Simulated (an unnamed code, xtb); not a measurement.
Final energies of C3H10Ge, multiplicity 1 in kcal/mol relative to the start "[CH3][GeH]([CH3])[CH3]", each level at its own relaxed geometry (xtb for GFN2-xTB, else the unnamed code in def2-TZVP; the unnamed code runs restricted). An optimiser finds the nearest stationary point, so a lower structure may exist.

Each isomer stands in the conformation that its start led to.

The structure taken as zero, at PBE0/def2-TZVP:

```xyz
14

C     -1.0366    -1.5364    -0.1031
C      1.7908    -0.1326     0.4703
C     -0.8234     1.6636    -0.0131
Ge     0.0985     0.0076    -0.5043
H     -1.2609    -1.5754     0.9649
H     -1.9790    -1.4749    -0.6501
H     -0.5373    -2.4655    -0.3834
H      2.3195    -1.0470     0.1957
H      1.6085    -0.1510     1.5468
H      2.4370     0.7178     0.2458
H     -1.0448     1.6721     1.0561
H     -1.7634     1.7584    -0.5594
H     -0.2042     2.5325    -0.2427
H      0.3952     0.0306    -2.0235
```
Charge 0, spin multiplicity 1.

```tsv
start	ends at PBE0 as	GFN2-xTB	PBE	PBE0
[CH3][GeH]([CH3])[CH3]	same bonds (C3v)	0.0	0.0	0.0
C[CH](C)[GeH3]	same bonds (Cs)	-4.2	16.8	16.9
CC[CH2][GeH3]	same bonds (C1)	-5.2	16.5	16.5
C[CH2][GeH2][CH3]	same bonds (C1)	-1.1	9.3	9.4
```

C[CH](C)[GeH3] at PBE0: The multiplicity was held at 1; other spin states were not compared, and one may lie lower.
